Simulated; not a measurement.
The numbers below are computed, except where a source is named.
Ta, configuration [Xe] 4f14 5d3 6s2 (the NIST ground configuration). Level of theory: scalar-relativistic Kohn-Sham, LDA (Slater exchange, Perdew-Wang correlation), spin-unpolarised, spherical densities, finite nucleus; Fermi nuclear charge, rms radius 5.3507 fm (a radial shooting solver on a logarithmic mesh with Libxc functionals).

Radial electron density D(r) = 4 pi r^2 rho(r):

r (bohr)   D(r) (e/bohr)
0.0009338          6.495
0.001087           8.217
0.001276           10.48
0.001485           13.15
0.001729           16.41
0.002013           20.36
0.002343           25.08
0.002728           30.66
0.003201           37.49
0.003727           44.88
0.004339           53.06
0.005051           61.82
0.00588            70.83
0.006845           79.61
0.008033           87.92
0.009352           94.20
0.01089            98.24
0.01267            99.61
0.01475            98.30
0.01718            94.96
0.02               91.00
0.02347            88.39
0.02732            89.60
0.0318             95.82
0.03702            106.7
0.0431             119.7
0.05018            130.3
0.05888            133.8
0.06855            128.0
0.0798             116.2
0.0929             105.5
0.1082             103.0
0.1259             110.1
0.1478             120.1
0.172              120.2
0.2002             105.5
0.2331             82.49
0.2714             65.03
0.3159             61.92
0.3708             69.23
0.4316             73.32
0.5025             66.73
0.585              51.94
0.681              36.52
0.7928             25.61
0.9229             19.37
1.083              15.21
1.261              11.65
1.468              8.206
1.709              5.380
1.989              3.489
2.316              2.399
2.718              1.736
3.164              1.275
3.683             0.8684
4.288             0.5219
4.992             0.2682
5.811             0.1150
6.819            0.03778
7.939            0.01038
9.242           0.002218
10.76          0.0003600

D(r) has 4 maxima, at r = 0.0127, 0.0575, 0.160, 0.428 bohr, and minima at 0.0244, 0.104, 0.301 bohr, inside which lie 1.91, 11.08, 29.80 electrons.

Run time: the run behind this needed 0.11 s of wall time on one thread (processor not recorded).
